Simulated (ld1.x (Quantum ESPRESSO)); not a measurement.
## Before and after: TM semilocal potential for Rn

```
Element                 : Rn (Z = 86)
Generator               : ld1.x (Quantum ESPRESSO) 7.5
Type                    : norm-conserving Troullier–Martins (semilocal form)
Functional              : LDA (PZ)
Relativity              : scalar-relativistic
Frozen core             : [Xe] 4f14
Valence charge          : 18
Reference configuration : 5d10 6s2 6p6
Partial waves           : 6s (bound): rc 1.50 bohr; 5d (bound): rc 1.55 bohr; 6p (bound): rc 1.95 bohr
Local potential         : the p channel
Core correction         : none
```

Change: all radii scaled by about 1.10 (s 1.64, p 2.14, d 1.70 bohr).

Cutoffs: the cutoffs (Ry, on a coarse ladder) from which the occupation-weighted sum of valence levels, in a spherical-Bessel basis at the reference potential, stays within 10 and 1 mRy of its value at 400 Ry; they do not see the model core or the augmentation charge, which bear on the density cutoff. Errors are all-electron minus pseudo energies relative to the spin-unpolarised reference configuration.

Task: Predict the effect on cutoff, ghosts and configuration errors.

Result: The potential gets softer (70 Ry and 140 Ry → 70 Ry and 110 Ry); of the 9 tests that both files solve, the error grows in 2 and shrinks in 2 by more than 15 % and 0.3 meV (median size 3.0 → 3.2 meV); neither file shows a bound ghost. A larger radius leaves more room for a smooth pseudo-wave, so fewer plane waves are needed. A semilocal file is local in each channel, so a ghost entry of none says nothing of the separable form that plane-wave codes build from it.

```csv
quantity,base,changed
"cutoff, loose",70 Ry,70 Ry
"cutoff, tight",140 Ry,110 Ry
loose cutoff by channel (10 mRy a level),"s 40 Ry, d 55 Ry, p 15 Ry","s 30 Ry, d 55 Ry, p 15 Ry"
bound ghosts,none,none
"error for 5d10 6s2 6p5, meV [ΔE 11.95 eV]",-3.0,-3.2
"error for 5d10 6s2 6p4, meV [ΔE 32.56 eV]",-1.0,-2.2
"error for 5d10 6s2 6p3, meV [ΔE 62.56 eV]",+10,+7.5
"error for 5d10 6s1 6p6, meV [ΔE 27.03 eV]",+1.2,0.0
"error for 5d10 6s2 6p5.5, meV [ΔE 4.94 eV]",-1.9,-2.0
"error for 5d9 6s2 6p6, meV [ΔE 53.41 eV]",-104,-137
"error for 5d10 6s2 6p2, meV [ΔE 102.51 eV]",+35,+30
"error for 5d10 6s2 6p5 (spin-polarised), meV [ΔE 11.82 eV]",+0.8,+0.7
"error for 5d10 6s2 6p4 (spin-polarised), meV [ΔE 31.99 eV]",+17,+17
```

Two timed runs behind this needed 2 s of wall time each, on one thread (processor not recorded).
